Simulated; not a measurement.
Species: the nitrogen ion N1.75+. Configuration: [He] 2s2 2p(up 1.25, down 0) (fractional occupations, a model configuration). All-electron calculation, non-relativistic Kohn-Sham, r2SCAN, spin-polarised, spherical densities, point nucleus; meta-GGA in the generalised Kohn-Sham scheme. Program: a radial shooting solver on a logarithmic mesh with Libxc functionals.

Unscreened Slater integrals over Kohn-Sham orbitals (eV). They are taken over the spin-up orbitals.

| integral | value |
|---|---|
| F0(2p,2p) | 21.526 |
| F2(2p,2p) | 10.021 |
| F0(2p,2s) | 21.121 |
| G1(2p,2s) | 12.965 |
| F0(2p,1s) | 30.127 |
| G1(2p,1s) | 3.5106 |
| F0(2s,2s) | 20.904 |
| F0(2s,1s) | 29.389 |
| G0(2s,1s) | 2.3188 |
| F0(1s,1s) | 111.83 |

Derived for the open shells (J is the average intra-shell exchange parameter used in DFT+U). 2p: J = F2/5 = 2.004 eV.

Cost: the calculation behind this took 0.05 s of wall time on one thread of Arm Neoverse V2. The host was shared, so the time is rough.
